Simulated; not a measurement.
All-electron atom: Es I in [Rn] 5f11 7s2.

All-electron calculation, Dirac Kohn-Sham, AM05, spin-unpolarised, spherical densities, point nucleus; open shells are shared between the two j in proportion to 2j + 1. Program: a radial shooting solver on a logarithmic mesh with Libxc functionals.

Energy parts (eV):
| part | energy |
|---|---|
| total | -924951.76 |
| kinetic | 1190081.80 |
| electron-nucleus | -2441815.40 |
| Hartree | 341334.60 |
| exchange-correlation | -14552.76 |

Orbitals (lengths in bohr, moments of r in powers of bohr):
orbital,occ.,eigenvalue (eV),<r>,<r^4>,small-component weight
1s1/2,2,-138878.1,0.01217,1.305e-07,1.52e-01
2s1/2,2,-26686.90,0.05023,0.00001703,3.64e-02
2p1/2,2,-25780.91,0.04025,9.525e-06,3.65e-02
2p3/2,4,-20229.73,0.05149,0.00002062,2.98e-02
3s1/2,2,-6888.411,0.1314,0.0006056,1.26e-02
3p1/2,2,-6479.037,0.1229,0.0005071,1.26e-02
3p3/2,4,-5175.300,0.1430,0.0008878,1.06e-02
3d3/2,4,-4550.902,0.1228,0.0005506,1.05e-02
3d5/2,6,-4298.738,0.1285,0.0006426,1.00e-02
4s1/2,2,-1825.745,0.2837,0.01186,4.71e-03
4p1/2,2,-1638.028,0.2809,0.01187,4.60e-03
4p3/2,4,-1285.479,0.3195,0.01953,3.84e-03
4d3/2,4,-994.3342,0.3134,0.01960,3.62e-03
4d5/2,6,-931.4972,0.3245,0.02236,3.45e-03
4f5/2,6,-547.4883,0.3076,0.02108,3.11e-03
4f7/2,8,-530.1436,0.3130,0.02244,3.03e-03
5s1/2,2,-417.3647,0.5777,0.1949,1.63e-03
5p1/2,2,-340.5932,0.5959,0.2265,1.52e-03
5p3/2,4,-249.6800,0.6775,0.3789,1.23e-03
5d3/2,4,-138.7613,0.7427,0.5910,1.02e-03
5d5/2,6,-125.3150,0.7708,0.6881,9.54e-04
5f5/2,4.71429,-5.4241,1.140,6.762,4.90e-04
5f7/2,6.28571,-3.6397,1.192,9.260,4.60e-04
6s1/2,2,-57.9458,1.278,4.849,3.90e-04
6p1/2,2,-35.3605,1.430,8.062,3.09e-04
6p3/2,4,-21.5210,1.719,17.54,2.12e-04
6d3/2,0,-0.8785,3.698,828.9,4.90e-05
6d5/2,0,-0.4850,4.359,1836,3.60e-05
7s1/2,2,-3.9900,3.878,476.8,3.64e-05
7p1/2,0,-1.2420,5.470,2211,1.66e-05

The highest occupied level is 5f7/2 at -3.640 eV. The density falls to 0.001 e/bohr^3 at r = 5.04 bohr. For comparison, the ionisation energy in NIST's Atomic Spectra Database is 6.368 eV (measured). In exact Kohn-Sham theory the highest level is minus the ionisation energy, but local and semilocal functionals leave it too shallow, through self-interaction and a potential that decays too fast; potentials with the right tail come closer.

Beside tabulated values, note that spin-unpolarised runs miss the spin-polarisation part of the exchange energy of open shells.

Time and hardware: the run behind this took 0.26 s of wall time on one thread (processor not recorded).
